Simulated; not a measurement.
Gas-phase electronic energies from the program, PBE0-D4/def2-TZVP geometries. CBS: MP2 limit from def2 TZ/QZ plus the TZ coupled-cluster correction, frozen cores. This one scheme is used for every species. DFT in def2-TZVPP. B3LYP here is the variant with VWN-RPA as its local correlation; programs differ in this. HSE06 is defined as in plane-wave codes. def2 core potentials past Kr. For Se, Sn outer-core shells are correlated without core-valence functions, which leaves a few kJ/mol of doubt a bond. Scalar relativity is left out up to krypton. One conformer a species, not always the lowest.

Consider the ligand exchange at the Sn–C bond: `C#[C][SnH2][Cl]` + H₂Se → `[Cl][SnH2][SeH]` + acetylene.

| level | ΔE (kcal/mol) | difference from CCSD(T)/CBS |
| --- | --- | --- |
| PBE-D4 | -16.9 | -0.9 |
| revPBE-D4 | -16.3 | -0.3 |
| BLYP-D4 | -16.7 | -0.7 |
| B97M-V | -14.6 | 1.4 |
| PBE0-D4 | -16.7 | -0.7 |
| B3LYP-D4 | -16.7 | -0.7 |
| r2SCANh-D4 | -16.5 | -0.5 |
| r2SCAN0-D4 | -16.6 | -0.6 |
| HSE06-D4 | -16.8 | -0.8 |
| CAM-B3LYP-D4 | -15.4 | 0.6 |
| ωB97X-V | -14.9 | 1.1 |
| ωB97M-V | -15.4 | 0.6 |
| B2PLYP | -15.2 | 0.8 |
| PBE | -16.7 | -0.7 |
| revPBE | -16.4 | -0.4 |
| BLYP | -16.4 | -0.4 |
| PBE0 | -16.5 | -0.5 |
| B3LYP | -16.3 | -0.3 |
| r2SCANh | -16.5 | -0.5 |
| r2SCAN0 | -16.6 | -0.6 |
| HSE06 | -16.6 | -0.6 |
| BHLYP | -16.0 | 0.0 |
| CAM-B3LYP | -15.2 | 0.8 |
| LC-ωPBE | -14.7 | 1.3 |
| RPA@PBE/def2-TZVPP | -11.2 | 4.8 |
| HF/def2-SVP | -15.3 | 0.7 |
| MP2/def2-SVP | -14.6 | 1.4 |
| CCSD/def2-SVP | -14.3 | 1.7 |
| CCSD(T)/def2-SVP | -14.0 | 2.0 |
| HF/def2-TZVPP | -15.1 | 0.9 |
| MP2/def2-TZVPP | -13.7 | 2.3 |
| SCS-MP2/def2-TZVPP | -13.0 | 3.0 |
| CCSD/def2-TZVPP | -13.1 | 2.9 |
| CCSD(T)/def2-TZVPP | -12.9 | 3.1 |
| HF/def2-QZVPP | -15.3 | 0.7 |
| MP2/def2-QZVPP | -15.5 | 0.5 |
| SCS-MP2/def2-QZVPP | -14.6 | 1.4 |
| HF/CBS(def2) | -15.3 | 0.7 |
| MP2/CBS(def2) | -16.7 | -0.7 |
| CCSD/CBS(def2) | -16.2 | -0.2 |
| CCSD(T)/CBS | -16.0 | 0 |

Largest T1 diagnostic among the species: 0.013.

Leaving LDA and LC-ωPBE aside and taking each functional with its dispersion term where it has one, the values spread over 2.3 kcal/mol, from PBE-D4 to B97M-V. At CCSD(T), def2-SVP lies +2.0 kcal/mol from the extrapolated value and def2-TZVPP +3.1 kcal/mol. In def2-TZVPP, CCSD(T) changes the Hartree–Fock value by +2.2 kcal/mol (the triples alone add +0.2 kcal/mol) and MP2 changes it by +1.5 kcal/mol.

CCSD(T)/CBS has its own doubt, a few kJ/mol and more with outer-core shells, so smaller differences from it don't rank the levels.

Wall times of runs on species here (3 to 7 atoms): revPBE-D4/def2-TZVPP single point (4 runs), 0.3 to 4.6 s each; CAM-B3LYP-D4/def2-TZVPP single point (4 runs), 0.4 to 8 s each; r2SCANh-D4/def2-TZVPP single point (4 runs), 0.6 to 11 s each; LC-wPBE/def2-TZVPP single point (2 runs), 0.72 to 7 s each; PBE0-D4/def2-TZVP vibrational analysis (3 runs), 4.5 s to 1.7 min each; MP2/def2-QZVPP single point, 17 s. They ran on 2 threads of AMD EPYC 7R13 (where recorded). Some hosts were shared, so the times are rough. The program was a development build.
